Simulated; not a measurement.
Question: Sg4+, 102 electrons, occupied as [Rn] 5f14 6d2. All-electron calculation, scalar-relativistic Kohn-Sham, PBE, spin-polarised, spherical densities, point nucleus; open shells are filled with parallel spins first (spin-orbit coupling, left out, can overturn this in heavy ions). Program: a radial shooting solver on a logarithmic mesh with Libxc functionals. Some entries of the table are withheld. Estimate them.

orbital,occ.,eigenvalue (hartree),r(max) (bohr),<1/r> (bohr^-1)
1s down,1,-6121.561,0.006025,165.8
1s up,1,-6121.560,0.006025,165.8
2s up,1,-1214.671,0.03796,39.04
2s down,1,-1214.669,0.03796,39.04
2p up,3,-942.2175,0.03433,29.09
2p down,3,-942.2157,0.03433,29.09
3s up,1,-321.1876,0.1090,14.05
3s down,1,-321.1870,0.1090,14.05
3p up,3,-247.9696,0.1161,11.35
3p down,3,-247.9691,0.1161,11.35
3d up,5,-199.1689,0.09578,10.31
3d down,5,-199.1677,0.09578,10.31
4s up,1,-89.70150,0.2417,6.147
4s down,1,-89.69994,0.2417,6.147
4p up,3,-66.00138,0.2667,5.114
4p down,3,-66.00000,0.2667,5.114
4d up,5,-47.40302,0.2692,4.596
4d down,5,-47.40134,0.2692,4.596
4f up,7,-29.34498,0.2283,4.249
4f down,7,-29.34343,0.2283,4.249
5s up,1,-22.89782,0.4863,2.878
5s down,1,-22.89395,0.4863,2.878
5p up,3,-15.17251,0.5517,2.389
5p down,3,-15.16932,0.5517,2.388
5d up,5,-8.60427,0.6104,2.022
5d down,5,-8.60119,0.6105,2.023
6s up,1,-4.86058,0.9952,1.251
6s down,1,-4.83885,0.9935,1.257
6p up,3,-2.97293,(1),0.9621
6p down,3,-2.92923,(2),0.9695
5f up,7,-2.59467,0.7032,1.523
5f down,7,-2.58395,0.7028,1.529
6d up,2,(3),1.621,0.6698
6d down,0,(4),1.611,0.6718

Answer: 
(1) 6p up r(max) (bohr): 1.215
(2) 6p down r(max) (bohr): 1.209
(3) 6d up eigenvalue (hartree): -1.50317
(4) 6d down eigenvalue (hartree): -1.44208

The run behind this took 0.39 s of wall time on one thread (processor not recorded).
